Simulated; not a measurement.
Values are calculated unless marked as measured or tabulated.
Problem. Bh XI, configuration [Hg] 5f11 6p5.5 7p0.5 (fractional occupations, a model configuration). Code: a radial shooting solver on a logarithmic mesh with Libxc functionals. Model: Dirac Kohn-Sham, PBE, spin-unpolarised, spherical densities, point nucleus; open shells are shared between the two j in proportion to 2j + 1. Some entries of the table are withheld. Estimate them.

orbital,occ.,eigenvalue (hartree),r(max) (bohr),<1/r> (bohr^-1)
1s1/2,2,-6259.807,0.005883,169.7
2s1/2,2,-1249.167,0.03761,44.62
2p1/2,2,-1208.684,0.02535,44.29
2p3/2,4,-899.2498,0.03652,27.21
3s1/2,2,-334.6264,0.1077,15.74
3p1/2,2,-316.5952,0.09869,15.57
3p3/2,4,-242.5213,0.1205,11.02
3d3/2,4,(1),(2),10.92
3d5/2,6,(3),(4),10.19
4s1/2,2,-97.39012,0.2386,6.706
4p1/2,2,-88.99907,0.2336,6.566
4p3/2,4,-68.27547,0.2739,5.016
4d3/2,4,-55.79075,0.2600,4.847
4d5/2,6,-52.30207,0.2706,4.586
4f5/2,6,(5),0.2229,4.365
4f7/2,8,(6),0.2274,4.268
5s1/2,2,-28.55431,0.4786,3.079
5p1/2,2,-24.96513,0.4859,2.957
5p3/2,4,-19.21475,0.5627,2.362
5d3/2,4,-14.12547,0.5857,2.160
5d5/2,6,-13.28136,0.6079,2.055
6s1/2,2,-9.24955,0.9518,1.396
6p1/2,1.83333,(7),1.003,1.297
5f5/2,4.71429,-7.34506,0.6667,1.690
5f7/2,6.28571,-7.17409,0.6791,1.652
6p3/2,3.66667,(8),1.166,1.070
6d3/2,0,-5.00756,1.328,0.9127
6d5/2,0,-4.84206,1.377,0.8788
7s1/2,0,-4.32317,1.854,0.7123
7p1/2,0.166667,-3.85144,1.991,0.6619
7p3/2,0.333333,-3.42966,2.251,0.5812

Solution. 
(1) 3d3/2 eigenvalue (hartree): -216.4732
(2) 3d3/2 r(max) (bohr): 0.09143
(3) 3d5/2 eigenvalue (hartree): -203.1652
(4) 3d5/2 r(max) (bohr): 0.09686
(5) 4f5/2 eigenvalue (hartree): -35.88056
(6) 4f7/2 eigenvalue (hartree): -34.87399
(7) 6p1/2 eigenvalue (hartree): -7.97028
(8) 6p3/2 eigenvalue (hartree): -6.64873

Run time: the calculation behind this took 0.3 s of wall time on one thread (processor not recorded).
